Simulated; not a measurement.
Values are calculated unless marked as measured or tabulated.
Pm3+, 58 electrons, occupied as [Xe] 4f3.75 5d0.25 (fractional occupations, a model configuration). Code: a radial shooting solver on a logarithmic mesh with Libxc functionals. Model: scalar-relativistic Kohn-Sham, MS2 meta-GGA, spin-polarised, spherical densities, finite nucleus; open shells are filled with parallel spins first (spin-orbit coupling, left out, can overturn this in heavy ions); meta-GGA in the generalised Kohn-Sham scheme; Fermi nuclear charge, rms radius 4.962 fm.

Normalised radial functions P(r) = r R(r), r in bohr:

```
   r/bohr * 4f down (the largest magnitude, 1.03, reaches the edge; | marks zero)
 0.000825 *
0.0009528 *
   0.0011 *
 0.001271 *
 0.001468 *
 0.001695 *
 0.001957 *
 0.002261 *
 0.002611 *
 0.003015 *
 0.003482 *
 0.004054 *
 0.004681 *
 0.005407 *
 0.006244 *
 0.007211 *
 0.008328 *
 0.009618 *
  0.01111 *
  0.01283 *
  0.01481 *
  0.01711 *
  0.01976 *
  0.02282 *
  0.02635 *
  0.03044 *
  0.03515 *
  0.04059 *
  0.04688 *
  0.05414 *
  0.06253 |*
  0.07221 |*
  0.08407 | *
  0.09709 |  *
   0.1121 |   *
   0.1295 |     *
   0.1495 |        *
   0.1727 |           *
   0.1995 |                *
   0.2304 |                     *
    0.266 |                           *
   0.3072 |                                 *
   0.3548 |                                       *
   0.4098 |                                             *
   0.4732 |                                                  *
   0.5465 |                                                     *
   0.6312 |                                                      *
    0.729 |                                                     *
   0.8419 |                                                  *
   0.9722 |                                             *
    1.123 |                                       *
    1.297 |                                 *
    1.498 |                           *
    1.743 |                    *
    2.013 |               *
    2.325 |          *
    2.685 |       *
    3.101 |    *
    3.582 |  *
    4.137 |*
    4.777 |*
    5.517 *
    6.372 *
    7.358 *
```

4f down (empty): eigenvalue -30.589 eV, 0 radial nodes, <r> = 0.937 bohr, 90 % of the charge inside 1.60 bohr.

Run time: the calculation behind this needed 0.27 s (wall time) on one thread (processor not recorded).
